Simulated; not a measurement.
# Nudged elastic band run: H$_{3}$Pt$_{4}$S$_{8}$N

Input:

```yaml
crystal:
  lattice:
    - [7.14, 0.0, 0.0]
    - [-3.57, 6.183421, 0.0]
    - [0.0, 0.0, 14.9]
  atoms:
    - { symbol: Pt, position: [0.00518235, 0.00296796, 0.13270457] }
    - { symbol: S, position: [0.34044601, 0.16753247, 0.21181829] }
    - { symbol: S, position: [0.17178683, 0.33619256, 0.05244212] }
    - { symbol: Pt, position: [0.00519118, 0.50281659, 0.13270729] }
    - { symbol: S, position: [0.34044895, 0.67351523, 0.2118255] }
    - { symbol: S, position: [0.16739891, 0.83399898, 0.05060418] }
    - { symbol: Pt, position: [0.50510924, 0.00284828, 0.12880645] }
    - { symbol: S, position: [0.83447031, 0.16753459, 0.21180789] }
    - { symbol: S, position: [0.67398356, 0.34058173, 0.05062096] }
    - { symbol: Pt, position: [0.50500174, 0.50280627, 0.13270937] }
    - { symbol: S, position: [0.83845161, 0.66952408, 0.21311182] }
    - { symbol: S, position: [0.67398324, 0.833999, 0.0506132] }
    - { symbol: "N", position: [0.17195002, 0.33623176, 0.36023277] }
    - { symbol: H, position: [0.09568797, 0.18168432, 0.38466728] }
    - { symbol: H, position: [0.32655446, 0.41457529, 0.38464979] }
    - { symbol: H, position: [0.09365012, 0.41252931, 0.38463831] }
basis:
  ecutwfc: 420.0
kpoints:
  mp_grid: { grid: [2, 2, 1] }
hamiltonian:
  xc: pbesol
  pseudopotentials: { kind: paw, paw: { folder: soft_1 } }
scf:
  occupations: { method: fermi_dirac, width: 0.05 }
  lower_state_search: "off"
neb:
  images: 5
  f_tol: 0.05
  initial_path: idpp
  max_iterations: 80
  optimiser: fire
  final_atoms:
    - { symbol: Pt, position: [-0.05598395, -0.05747469, 0.14400152] }
    - { symbol: S, position: [0.2804849, 0.11321305, 0.22338811] }
    - { symbol: S, position: [0.10986018, 0.27723746, 0.06447512] }
    - { symbol: Pt, position: [-0.06143008, 0.43810871, 0.14421903] }
    - { symbol: S, position: [0.26233336, 0.62912462, 0.22895942] }
    - { symbol: S, position: [0.11099243, 0.77487704, 0.06442342] }
    - { symbol: Pt, position: [0.44829099, -0.05097246, 0.1433361] }
    - { symbol: S, position: [0.77761606, 0.10771419, 0.22508803] }
    - { symbol: S, position: [0.62023821, 0.2675674, 0.05436504] }
    - { symbol: Pt, position: [0.44244005, 0.4436859, 0.14149434] }
    - { symbol: S, position: [0.77343088, 0.60644098, 0.22344036] }
    - { symbol: S, position: [0.60922168, 0.77624004, 0.06392661] }
    - { symbol: "N", position: [0.3275947, 0.56099577, 0.32756855] }
    - { symbol: H, position: [0.16170641, 0.72415289, 0.27981439] }
    - { symbol: H, position: [0.45627093, 0.53502214, 0.3210073] }
    - { symbol: H, position: [0.3415507, 0.66173192, 0.37935171] }
  order_check: true
```

Command:

```bash
$ dft run input.yaml --threads 2 --pin off --max-ram 5120MiB --backend cpu --events-out ev --progress --plain --runs-dir out
```

Output, in part (warnings, iteration lines):

```
NEB end point (image 0): max|allowed force component| = 9.257e-3 eV/Å (the criterion of neb.relax_end_points is 1.000e-2)
NEB end point (image 6): max|allowed force component| = 2.519e-2 eV/Å (the criterion of neb.relax_end_points is 1.000e-2)
NEB iter   1: max|band force component| = 5.182e0 eV/Å  barrier→ = 5.1233 eV  barrier← = 2.9834 eV  Δτ_max = 0.0769 Å  (99 SCF iters)
NEB iter   2: max|band force component| = 4.834e0 eV/Å  barrier→ = 4.9009 eV  barrier← = 2.7610 eV  Δτ_max = 0.1591 Å  (51 SCF iters)
NEB iter   3: max|band force component| = 6.690e0 eV/Å  barrier→ = 4.4888 eV  barrier← = 2.3489 eV  Δτ_max = 0.0301 Å  (53 SCF iters)
NEB iter   4: max|band force component| = 3.429e0 eV/Å  barrier→ = 4.4113 eV  barrier← = 2.2715 eV  Δτ_max = 0.0452 Å  (40 SCF iters)
NEB iter   5: max|band force component| = 3.641e0 eV/Å  barrier→ = 4.2463 eV  barrier← = 2.1065 eV  Δτ_max = 0.0142 Å  (44 SCF iters)
NEB iter   6: max|band force component| = 3.749e0 eV/Å  barrier→ = 4.1583 eV  barrier← = 2.0184 eV  Δτ_max = 0.0291 Å  (38 SCF iters)
NEB iter   7: max|band force component| = 3.898e0 eV/Å  barrier→ = 3.9718 eV  barrier← = 1.8319 eV  Δτ_max = 0.0449 Å  (39 SCF iters)
NEB iter   8: max|band force component| = 3.929e0 eV/Å  barrier→ = 3.6736 eV  barrier← = 1.5337 eV  Δτ_max = 0.0614 Å  (40 SCF iters)
[... lines left out ...]
NEB iter  80: max|band force component| = 1.066e0 eV/Å  barrier→ = 3.2856 eV  barrier← = 1.1457 eV  CI = image 5  Δτ_max = 0.1037 Å  (40 SCF iters)
Error: NEB band did not converge after 80 iterations: max|band force component| = 1.07e0 eV/Å (threshold 5.0e-2); raise `neb.max_iterations` in a new run, which can start from the last band evaluated (`neb.initial_path`, with `crystal.atoms` and `neb.final_atoms` set to its first and last images), …
```

The run ended unconverged. The band didn't meet its force threshold, so its energies are provisional: the largest band force was still 1.07 eV/Å, and over the last iterations the top moved between 3.06 and 3.29 eV. Neighbouring images lie up to 3.9 Å apart, so the band is torn or far too coarse. Limits of this set-up: coarse k mesh, slab without dipole correction, no dispersion correction for a molecule that may bind weakly, PAW files made for another functional.

Final band (atoms are numbered from 1 in the order of the input):

```tsv
image	path coordinate (Å)	energy (eV)	N13–H14 (Å)	S5–N13 (Å)	S5–H14 (Å)
0	0.00	0.00	1.02	3.04	3.99
1	1.03	0.04	1.02	2.89	3.80
2	2.08	0.13	1.02	2.77	3.33
3	3.15	0.16	1.03	3.13	2.44
4	4.20	2.63	1.19	2.43	1.73
5	5.18	3.29	1.97	1.81	1.38
6	9.10	2.14	2.16	1.68	1.43
```

Time of the run: 49 min on 2 threads of Arm Neoverse V1, on a shared host, peak memory 1.6 GiB.
